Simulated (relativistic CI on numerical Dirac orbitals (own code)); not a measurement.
Calculated at this level of theory: Dirac-Coulomb-Breit CI, separate exchange-only KLI orbitals for each configuration, a model potential for QED, unscaled Slater integrals (own radial code, finite nucleus).

The strongest absorption lines from the ground level of an ion, among the configurations computed and to levels below about 1270 eV (vacuum wavelength in Å, gf): 10.506 (0.62), 11.698 (0.029), 11.993 (0.003), 12.074 (0.59), 12.193 (0.0039), 12.246 (0.14), 12.964 (9e-05), 13.158 (4.4e-05).

(1) Which ion is it?
A. Cn52+
B. Cn54+
C. Rf44+
D. Hs48+

Answers

(1) A. Cn52+ has 60 electrons and the ground level 4d¹⁰4f¹⁴ ¹S0; the strongest line goes to 4d⁹4f¹⁴5p ³D°1. The pattern of lines fixes the number of electrons, and along that sequence the line energies rise steadily with the charge (about as its square where n changes within one kind of shell, about linearly where n is kept but much faster in heavy ions where fine structure, which grows about as Z⁴, sets the gap, and irregularly where shells cross), which fixes Z. Configurations outside the model, such as inner-shell arrays, can give stronger lines. At this charge energies of transitions that change n are usually good to better than 1 %, and those within a shell (Δn = 0) to a few per cent.

LS names give the leading component of a level, which can be under half, so a name can repeat, a term be missing and a line seem to break the LS rules.

The run behind this took 1.4 s of wall time on one thread (processor not recorded).
